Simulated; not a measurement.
trans-Ru(SiMe3)2(CO)4 (C₁₀H₁₈O₄RuSi₂). Total charge 0; singlet. Geometry PBE-D4/def2-SVP, basis def2-TZVP.

| run | HOMO (eV) | LUMO (eV) |
| --- | --- | --- |
| A | -6.17 | -1.63 |
| B | -5.49 | -2.48 |
| C | -5.81 | -2.11 |
| D | -5.32 | -2.62 |

In the def2 sets Ru takes a core potential; there is no spin–orbit coupling. Single mean-field runs in def2-TZVP are fitted with def2-universal-jkfit. Another isomer (singlet) lies 0.09 eV lower at PBE0-D4/def2-TZVP; other spin states weren't run for this one.

Q: The runs used PBE, PBE0, r2SCAN, r2SCANh. Estimate which is which.

A: A PBE0 (25 % exact exchange); B r2SCAN (0 % exact exchange); C r2SCANh (10 % exact exchange); D PBE (0 % exact exchange). Exact exchange lowers occupied and raises empty levels; among semilocal functionals meta-GGAs tend to open the gap a little, and such runs are hard to tell apart. The gap grows from 2.69 eV (PBE) to 4.54 eV (PBE0).

Run times: 4 timed runs behind this (inputs of 35 atoms) took 3.6 to 6 s of wall time each, on one NVIDIA H100 GPU, with 2 threads of AMD EPYC 7R13. The hosts and some GPUs were shared, and the program was a development build.
